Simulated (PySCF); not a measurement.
The aim was a calculation of C7H8, charge -1, doublet (typed; the unrestricted solution is spin-contaminated), geometry from GFN2-xTB (a state made from the parent by changing its charge; the spin is typed, not shown lowest) (in this run its highest filled SCF level lies above zero, so its values depend strongly on the basis, on diffuse functions most of all) with MP2/STO-3G run with PySCF.

Input for PySCF:
```python
from pyscf import gto, scf, mp

mol = gto.M(
    atom='''
C    -2.416150   -0.094238   -0.000848
C    -0.904629   -0.032080    0.012488
C    -0.180971   -1.200773    0.176516
C     1.273239   -1.147626    0.163758
C     1.893633    0.071219   -0.010766
C     1.180912    1.241993   -0.173673
C    -0.273254    1.185434   -0.160526
H    -2.851402    0.855061    0.317618
H    -2.783135   -0.881669    0.660882
H    -2.787148   -0.308966   -1.008517
H    -0.680882   -2.155182    0.314366
H     1.844196   -2.062908    0.291198
H     2.986479    0.112129   -0.020013
H     1.679740    2.197100   -0.310301
H    -0.844518    2.100859   -0.286926
''',
    basis='sto-3g',
    charge=-1,
    spin=1,
    verbose=4,
)

mf = scf.UHF(mol)
mf.kernel()

pt = mp.MP2(mf, frozen=14)
pt.kernel()
print('E(MP2) = %.10f' % pt.e_tot)
```

It wrote (shortened):

```
PySCF version 2.14.0

[INPUT] verbose = 4
[INPUT] num. atoms = 15
[INPUT] num. electrons = 51
[INPUT] charge = -1
[INPUT] spin (= nelec alpha-beta = 2S) = 1
[INPUT] symmetry False subgroup None
[INPUT] Mole.unit = angstrom
[INPUT] Symbol           X                Y                Z      unit          X                Y                Z       unit  Magmom
[INPUT]  1 C     -2.416150000000  -0.094238000000  -0.000848000000 AA   -4.565861775868  -0.178084010527  -0.001602487754 Bohr   0.0
[INPUT]  2 C     -0.904629000000  -0.032080000000   0.012488000000 AA   -1.709501054339  -0.060622414076   0.023598899844 Bohr   0.0
[INPUT]  3 C     -0.180971000000  -1.200773000000   0.176516000000 AA   -0.341985626489  -2.269132107772   0.333566896604 Bohr   0.0
[INPUT]  4 C      1.273239000000  -1.147626000000   0.163758000000 AA    2.406073001115  -2.168698833430   0.309457770707 Bohr   0.0
[INPUT]  5 C      1.893633000000   0.071219000000  -0.010766000000 AA    3.578447750439   0.134584404865  -0.020344791457 Bohr   0.0
[INPUT]  6 C      1.180912000000   1.241993000000  -0.173673000000 AA    2.231600257212   2.347026618627  -0.328194405232 Bohr   0.0
[INPUT]  7 C     -0.273254000000   1.185434000000  -0.160526000000 AA   -0.516375222442   2.240145598748  -0.303350175872 Bohr   0.0
[INPUT]  8 H     -2.851402000000   0.855061000000   0.317618000000 AA   -5.388368851037   1.615831109797   0.600211032232 Bohr   0.0
[INPUT]  9 H     -2.783135000000  -0.881669000000   0.660882000000 AA   -5.259362917691  -1.666112942519   1.248885980655 Bohr   0.0
[INPUT] 10 H     -2.787148000000  -0.308966000000  -1.008517000000 AA   -5.266946388629  -0.583861121802  -1.905820921968 Bohr   0.0
[INPUT] 11 H     -0.680882000000  -2.155182000000   0.314366000000 AA   -1.286680503146  -4.072703728592   0.594065642875 Bohr   0.0
[INPUT] 12 H      1.844196000000  -2.062908000000   0.291198000000 AA    3.485025360018  -3.898331140174   0.550284468021 Bohr   0.0
[INPUT] 13 H      2.986479000000   0.112129000000  -0.020013000000 AA    5.643627386765   0.211893100621  -0.037819088931 Bohr   0.0
[INPUT] 14 H      1.679740000000   2.197100000000  -0.310301000000 AA    3.174248560477   4.151917268282  -0.586383906179 Bohr   0.0
[INPUT] 15 H     -0.844518000000   2.100859000000  -0.286926000000 AA   -1.595907727265   3.970048136328  -0.542211558017 Bohr   0.0

nuclear repulsion = 267.912766200311
number of shells = 29
number of NR pGTOs = 129
number of NR cGTOs = 43
basis = sto-3g
ecp = {}

******** <class 'pyscf.scf.uhf.UHF'> ********
method = UHF
initial guess = minao
damping factor = 0
level_shift factor = 0
DIIS = <class 'pyscf.scf.diis.CDIIS'>
diis_start_cycle = 1
diis_space = 8
diis_damp = 0
SCF conv_tol = 1e-09
SCF conv_tol_grad = None
SCF max_cycles = 50
direct_scf = True
direct_scf_tol = 1e-13
number electrons alpha = 26  beta = 25
Set gradient conv threshold to 3.16228e-05
init E= -268.365390350172

cycle= 1 E= -266.168546746141  delta_E=  2.2  |g|= 0.309  |ddm|=  3.7
cycle= 2 E= -266.245700474058  delta_E= -0.0772  |g|= 0.0767  |ddm|= 0.554
cycle= 3 E= -266.253465989529  delta_E= -0.00777  |g|= 0.0392  |ddm|= 0.148
cycle= 4 E= -266.256461165729  delta_E= -0.003  |g|= 0.0245  |ddm|= 0.0852
cycle= 5 E= -266.258276580622  delta_E= -0.00182  |g|= 0.0135  |ddm|= 0.0811
cycle= 6 E= -266.258994774466  delta_E= -0.000718  |g|= 0.00226  |ddm|= 0.0881
cycle= 7 E= -266.259002186263  delta_E= -7.41e-06  |g|= 0.00111  |ddm|= 0.00516
cycle= 8 E= -266.259005031205  delta_E= -2.84e-06  |g|= 0.00047  |ddm|= 0.00409
cycle= 9 E= -266.259005832706  delta_E= -8.02e-07  |g|= 0.000287  |ddm|= 0.00231
cycle= 10 E= -266.259006250954  delta_E= -4.18e-07  |g|= 0.0002  |ddm|= 0.00178
cycle= 11 E= -266.259006531333  delta_E= -2.8e-07  |g|= 0.000137  |ddm|= 0.00173
cycle= 12 E= -266.259006710166  delta_E= -1.79e-07  |g|= 7.11e-05  |ddm|= 0.00189
cycle= 13 E= -266.259006754089  delta_E= -4.39e-08  |g|= 2.9e-05  |ddm|= 0.00111
cycle= 14 E= -266.259006758109  delta_E= -4.02e-09  |g|= 1.49e-05  |ddm|= 0.000302
cycle= 15 E= -266.259006758918  delta_E= -8.09e-10  |g|= 7.98e-06  |ddm|= 0.000108
Extra cycle  E= -266.25900675905  delta_E= -1.32e-10  |g|= 6.38e-06  |ddm|= 1.68e-05
converged SCF energy = -266.25900675905  <S^2> = 0.91686568  2S+1 = 2.1604311

******** <class 'pyscf.mp.ump2.UMP2'> ********
nocc = (np.int64(12), np.int64(11)), nmo = (29, 29)
frozen orbitals 14
E(UMP2) = -266.452433913252  E_corr = -0.19342715420174
E(SCS-UMP2) = -266.456456790025  E_corr = -0.197450030974258
E_corr(same-spin) = -0.0399952546936491
E_corr(oppo-spin) = -0.153431899508091
E(MP2) = -266.4524339133
```

Find the mistake and give the fix.

frozen counts orbitals, not electrons: 14 is the number of core electrons, but there are only 7 core orbitals (one 1s per carbon), so valence orbitals were frozen too. The run ends without an error, but with the wrong result: -266.45243 Eh against -266.62271 Eh for the correct input (106.9 kcal/mol). Signs: MP2 correlation energy -0.1934 Eh in place of -0.3637 Eh. Mend: give the number of core orbitals, or none as in the mended run.
```diff
-pt = mp.MP2(mf, frozen=14)
+pt = mp.MP2(mf)
 pt.kernel()
```
